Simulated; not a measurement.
The radium ion Ra71+, configuration [Ne] 3s2 3p5.

Method: scalar-relativistic Kohn-Sham, LDA (Slater exchange, VWN5 correlation), spin-polarised, spherical densities, finite nucleus; open shells are filled with parallel spins first (spin-orbit coupling, left out, can overturn this in heavy ions); Fermi nuclear charge, rms radius 5.7211 fm; computed with a radial shooting solver on a logarithmic mesh with Libxc functionals.

Energy parts (Ry):
| part | energy |
|---|---|
| total | -37690.3291 |
| kinetic | 45125.1143 |
| electron-nucleus | -85847.4395 |
| Hartree | 3435.5939 |
| exchange-correlation | -403.5978 |

Orbitals (lengths in bohr, moments of r in powers of bohr; <r^-3> diverges for s and p1/2; r(max) is where P^2 peaks; r(90%) holds 90 % of the orbital's charge):
orbital,occ.,eigenvalue (Ry),<r^-3>,r(90%),r(max)
1s up,1,-8095.918,-,0.0269,0.008792
1s down,1,-8095.549,-,0.0269,0.008792
2s up,1,-1840.816,-,0.0945,0.05149
2s down,1,-1840.520,-,0.0945,0.05149
2p up,3,-1622.620,40120,0.0910,0.04341
2p down,3,-1622.250,40110,0.0910,0.04341
3s up,1,-728.2918,-,0.216,0.1403
3s down,1,-727.4853,-,0.216,0.1403
3p up,3,-665.2888,11270,0.221,0.1402
3p down,2,-664.4827,11270,0.221,0.1402

The highest occupied level is 3p down at -9040.7 eV. The density falls to 0.001 e/bohr^3 at r = 0.48 bohr. Summed over all electrons, <r^2> = 0.2106 bohr^2, which gives a Langevin (diamagnetic) susceptibility term of -0.167 x 10^-6 cm^3/mol.

The run behind this took 0.11 s (wall time) on one thread (processor not recorded).
